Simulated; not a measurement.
Bk4+, 93 electrons, occupied as [Rn] 5f7 (the NIST ground configuration).

Method: Dirac Kohn-Sham, PBEsol, spin-unpolarised, spherical densities, finite nucleus; open shells fill j = l - 1/2 first; Fermi nuclear charge, rms radius 5.82 fm (estimated from 0.836 A^(1/3) + 0.57 fm); computed with a radial shooting solver on a logarithmic mesh with Libxc functionals.

Energy parts (hartree):
| part | energy |
|---|---|
| total | -32188.6078 |
| kinetic | 40582.1059 |
| electron-nucleus | -84015.8288 |
| Hartree | 11764.5699 |
| exchange-correlation | -519.4548 |

Orbitals (lengths in bohr, moments of r in powers of bohr; <r^-3> diverges for s and p1/2):
| orbital | occ. | eigenvalue (hartree) | <r^-3> |
|---|---|---|---|
| 1s1/2 | 2 | -4840.001 | - |
| 2s1/2 | 2 | -923.9732 | - |
| 2p1/2 | 2 | -893.9377 | - |
| 2p3/2 | 4 | -710.4333 | 42890 |
| 3s1/2 | 2 | -238.3961 | - |
| 3p1/2 | 2 | -224.4054 | - |
| 3p3/2 | 4 | -181.5424 | 10890 |
| 3d3/2 | 4 | -159.3131 | 1949 |
| 3d5/2 | 6 | -150.8873 | 1451 |
| 4s1/2 | 2 | -63.78954 | - |
| 4p1/2 | 2 | -57.32594 | - |
| 4p3/2 | 4 | -45.84942 | 2959 |
| 4d3/2 | 4 | -35.56129 | 503.0 |
| 4d5/2 | 6 | -33.49073 | 363.8 |
| 4f5/2 | 6 | -19.93678 | 92.83 |
| 4f7/2 | 8 | -19.37330 | 86.25 |
| 5s1/2 | 2 | -15.76055 | - |
| 5p1/2 | 2 | -13.13656 | - |
| 5p3/2 | 4 | -10.23712 | 744.3 |
| 5d3/2 | 4 | -6.37385 | 107.6 |
| 5d5/2 | 6 | -5.93956 | 76.52 |
| 5f5/2 | 6 | -1.75935 | 10.65 |
| 5f7/2 | 1 | -1.69770 | 9.674 |
| 6s1/2 | 2 | -3.55387 | - |
| 6p1/2 | 2 | -2.74857 | - |
| 6p3/2 | 4 | -2.23650 | 127.1 |

The highest occupied level is 5f7/2 at -46.197 eV. The electron density at the nucleus is 9.439e+06 e/bohr^3.

The calculation behind this took 0.26 s on one thread (processor not recorded).
